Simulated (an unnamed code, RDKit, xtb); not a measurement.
System: sum formula HSiO$_{2}$, net charge 1, singlet state. It need not be the lowest isomer of its formula. SMILES: O=[Si]=[OH+]

Atoms: O1, Si2, O3, H4. Bonds: O1-Si2, O1-H4, Si2-O3.

Optimised bond lengths (Å) and angles (degrees) at several levels: UFF with RDKit (bond orders taken as [O+]#[Si]O, that is O1-Si2 single and Si2-O3 triple); GFN1-xTB with xtb; GFN2-xTB with xtb; HF/def2-TZVP with the unnamed code; PBE/def2-TZVP with the unnamed code; B3LYP-D3(BJ)/def2-TZVP with the unnamed code; MP2/def2-TZVP with the unnamed code.

| coordinate | UFF | GFN1-xTB | GFN2-xTB | HF/def2-TZVP | PBE/def2-TZVP | B3LYP-D3(BJ)/def2-TZVP | MP2/def2-TZVP |
|---|---|---|---|---|---|---|---|
| O1-Si2 | 1.737 | (withheld) | 1.516 | 1.489 | 1.562 | 1.537 | 1.543 |
| O1-H4 | 1.012 | (withheld) | 0.969 | 0.950 | 0.982 | 0.972 | 0.974 |
| Si2-O3 | 1.441 | (withheld) | 1.478 | 1.458 | 1.510 | 1.494 | 1.512 |
| Si2-O1-H4 | 120.0 | (withheld) | 173.7 | 168.8 | 133.0 | 141.1 | 139.2 |
| O1-Si2-O3 | 180.0 | 180.0 | 179.1 | 178.9 | 173.1 | 174.8 | 174.6 |

Problem. Some entries are withheld; supply them.

Solution. 
- O1-Si2, GFN1-xTB: 1.523
- O1-H4, GFN1-xTB: 0.964
- Si2-O3, GFN1-xTB: 1.481
- Si2-O1-H4, GFN1-xTB: 180.0
